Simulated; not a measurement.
The gradient vanishes at this geometry of [GeH2(NH2)]+ (point group Cs).

```xyz
6

Ge     0.4237     0.6685     0.0000
H      1.9601     0.7435     0.0000
H     -0.4160     1.9721     0.0000
N     -0.2650    -0.9975     0.0000
H     -0.8514    -1.1933    -0.8236
H     -0.8514    -1.1933     0.8236
```
Charge +1, spin multiplicity 1.

Question: Minimum or saddle, according to PBE-D3(BJ)/def2-TZVP, restricted?

Answer: First-order saddle, 829i cm⁻¹. Harmonic wavenumbers (cm⁻¹): 829i, 548, 574, 574, 743, 837, 859, 1494, 2066, 2153, 3349, 3421. The lowest imaginary mode moves mainly H6, H5, H3, H2. Stepping along it and relaxing lowers the energy by 1.11 eV: the bonds are kept, in a shape that is trigonal planar (that point against this one: Ge–N 1.75 against 1.80 Å; sorted bond angles differing by up to 10°; H–Ge–N–H torsions 0/180° against 60/120°), and the point group is then C2v (minimum). The finite-difference Hessian keeps the D3 coordination weights fixed.
